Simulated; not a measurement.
The numbers below are computed, except where a source is named.
All-electron atom: N+ in [He] 2s2 3d2 (not the ground configuration).

Level of theory: scalar-relativistic Kohn-Sham, PBEsol, spin-polarised, spherical densities, finite nucleus; open shells are filled with parallel spins first; Fermi nuclear charge, rms radius 2.5582 fm (a radial shooting solver on a logarithmic mesh with Libxc functionals).

Energy parts (eV):
| part | energy |
|---|---|
| total | -1410.376 |
| kinetic | 1408.528 |
| electron-nucleus | -3150.439 |
| Hartree | 476.068 |
| exchange-correlation | -144.533 |

Orbitals (lengths in bohr, moments of r in powers of bohr; <r^-3> diverges for s and p1/2; r(90%) holds 90 % of the orbital's charge):
\begin{tabular}{lrrrrrr}
orbital & occ. & eigenvalue (eV) & <r^4> & r(90%) & <r^-3> & <r^2> \\ \hline
1s down & 1 & -431.6040 & 0.01320 & 0.411 & - & 0.07104 \\
1s up & 1 & -431.5865 & 0.01320 & 0.411 & - & 0.07104 \\
2s up & 1 & -50.8985 & 3.976 & 1.75 & - & 1.501 \\
2s down & 1 & -50.4009 & 3.818 & 1.73 & - & 1.475 \\
2p up & 0 & -39.8037 & 4.020 & 1.75 & 5.423 & 1.400 \\
2p down & 0 & -39.3697 & 3.771 & 1.72 & 5.536 & 1.363 \\
3s up & 0 & -11.5286 & 234.0 & 4.84 & - & 12.46 \\
3d up & 2 & -6.1535 & 419.0 & 5.63 & 0.07822 & 15.47 \\
\end{tabular}

The highest occupied level is 3d up at -6.154 eV. The configuration is held as typed, so some empty levels lie below it. The density falls to 0.001 e/bohr^3 at r = 4.86 bohr. Spin moment in Bohr magnetons: 2. The spin density at the nucleus is -0.1370 e/bohr^3 (1s -0.0027, 2s -0.1342).

The calculation behind this took 0.08 s (wall time) on one thread (processor not recorded).
